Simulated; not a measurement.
`C[CH](C)[AlH][NH2]`. Total charge 0; spin multiplicity 1.

```xyz
15

C     1.304   -0.191   -0.765
C     0.313    0.679    0.004
C    -0.515    1.547   -0.946
Al   -0.838   -0.347    1.227
N    -0.603   -2.094    1.392
H     0.789   -0.905   -1.417
H     1.955    0.414   -1.409
H     1.953   -0.768   -0.100
H     0.892    1.361    0.647
H    -1.110    0.936   -1.633
H    -1.208    2.204   -0.412
H     0.126    2.184   -1.567
H    -2.002    0.309    2.088
H    -1.149   -2.693    1.990
H     0.092   -2.635    0.902
```

Task: What are the harmonic wavenumbers in cm⁻¹ at PBE0-D4/def2-TZVP (finite differences of forces, unscaled)? (Estimate.)

Result: The calculation gave: 41, 112, 175, 232, 243, 290, 329, 413, 437, 518, 560, 573, 733, 827, 900, 918, 971, 988, 1102, 1184, 1236, 1319, 1391, 1411, 1476, 1491, 1494, 1501, 1567, 1907, 2991, 3013, 3014, 3073, 3074, 3098, 3099, 3606, 3697.

Task: Is this a minimum?

Result: Yes, all 39 modes are real.

Task: Give the ideal-gas thermochemistry at 298.15 K and 1 bar (rigid rotor, harmonic oscillator; point group C1, symmetry number 1).

Result: Zero-point energy 329.0 kJ/mol; H(298) − E = 353.6 kJ/mol; entropy 368.1 J/(mol·K), of which translation 164.6, rotation 112.4, vibration 91.1; G(298) − E = 243.9 kJ/mol. Modes under 100 cm⁻¹ are hindered rotations or soft bends, so the harmonic entropy is rough.

Task: Rotational constants (cm⁻¹)?

Result: 0.1998, 0.08045, 0.06259.

Wall times of runs on this molecule (15 atoms): PBE0-D4/def2-TZVP relaxation, 37 s; PBE0-D4/def2-TZVP vibrational analysis, 3.3 min. They ran on one NVIDIA H100 GPU, with 2 threads of AMD EPYC 7R13. The hosts and some GPUs were shared with other jobs. The program was a development build.
